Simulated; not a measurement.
Spin polarisation of the 5f8 shell in the curium ion Cm2+. Start: [Rn] 5f(up 4, down 4); electrons of 5f are moved from spin down to spin up, other shells keep equal spins. Calculated with a radial shooting solver on a logarithmic mesh with Libxc functionals: non-relativistic Kohn-Sham, r2SCAN, spin-polarised, spherical densities, point nucleus; meta-GGA in the generalised Kohn-Sham scheme.

moment (Bohr magnetons)  E - E(0) (eV)  e(5f up) (eV)  e(5f down) (eV)  6p down minus up (eV)  6s down minus up (eV)
0                                0.000        -22.566          -22.566                 0.000                  0.000
1                               -0.206        -22.964          -22.142                  0.347                  0.472
2                               -0.822        -23.336          -21.691                  0.695                  0.946
3                               -1.851        -23.682          -21.214                  1.046                  1.420
4                               -3.291        -24.002          -20.708                  1.399                  1.896
5                               -5.144        -24.295          -20.174                  1.758                  2.377
6                               -7.412        -24.561          -19.611                  2.124                  2.862

At moment 6 the spin-polarisation energy is -7.412 eV and the 5f exchange splitting 4.949 eV, that is 0.825 eV per Bohr magneton; E = -I m^2/4 would give I = 0.824 eV.

Cost: 7 timed runs behind this took 0.31 to 0.33 s of wall time each (median 0.31 s), on one thread (processor not recorded).
